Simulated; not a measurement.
The numbers below are computed, except where a source is named.
Species: Po I. Configuration: [Xe] 4f14 5d10 6s1 6p5 (not the ground configuration).

Level of theory: Dirac Kohn-Sham, PBEsol, spin-unpolarised, spherical densities, finite nucleus; open shells fill j = l - 1/2 first; Fermi nuclear charge, rms radius 5.5628 fm (a radial shooting solver on a logarithmic mesh with Libxc functionals).

Energy parts (hartree):
part                       energy
total                 -22234.1483
kinetic                26085.9835
electron-nucleus      -56440.8541
Hartree                 8521.7517
exchange-correlation    -401.0294

Orbitals (lengths in bohr, moments of r in powers of bohr; <r^-3> diverges for s and p1/2; r(90%) holds 90 % of the orbital's charge):
orbital  occ.  eigenvalue (hartree)  r(90%)  <r^-3>      <r>  small-component weight
1s1/2       2             -3417.869  0.0285       -  0.01555                1.03e-01
2s1/2       2             -616.4025   0.102       -  0.06470                2.39e-02
2p1/2       2             -592.8720  0.0887       -  0.05292                2.40e-02
2p3/2       4             -502.6602   0.101   25470  0.06209                2.10e-02
3s1/2       2             -149.6108   0.248       -   0.1682                8.08e-03
3p1/2       2             -138.8849   0.240       -   0.1587                8.04e-03
3p3/2       4             -118.6194   0.263    6073   0.1754                7.15e-03
3d3/2       4             -100.9648   0.237    1070   0.1521                7.04e-03
3d5/2       6             -96.68335   0.243   863.4   0.1572                6.80e-03
4s1/2       2             -34.81108   0.531       -   0.3701                2.82e-03
4p1/2       2             -30.11309   0.538       -   0.3705                2.72e-03
4p3/2       4             -25.08184   0.587    1516   0.4054                2.38e-03
4d3/2       4             -17.41984   0.607   244.1   0.4080                2.17e-03
4d5/2       6             -16.48079   0.623   192.3   0.4190                2.09e-03
4f5/2       6              -6.51215   0.673   43.53   0.4261                1.73e-03
5s1/2       2              -6.33831    1.15       -   0.8100                7.91e-04
4f7/2       8              -6.29243   0.682   41.15   0.4322                1.70e-03
5p1/2       2              -4.68012    1.23       -   0.8590                7.03e-04
5p3/2       4              -3.67933    1.36   297.7   0.9465                5.93e-04
5d3/2       4              -1.33691    1.72   33.93    1.150                4.04e-04
5d5/2       6              -1.20953    1.78   26.09    1.190                3.80e-04
6s1/2       1              -0.64799    2.97       -    2.041                1.36e-04
6p1/2       2              -0.29607    3.72       -    2.494                8.85e-05
6p3/2       3              -0.20170    4.32   26.19    2.877                6.53e-05

The highest occupied level is 6p3/2 at -5.489 eV. Summed over all electrons, <r^2> = 77.64 bohr^2, which gives a Langevin (diamagnetic) susceptibility term of -61.5 x 10^-6 cm^3/mol.

Time and hardware: the run behind this took 0.22 s of wall time on one thread (processor not recorded).
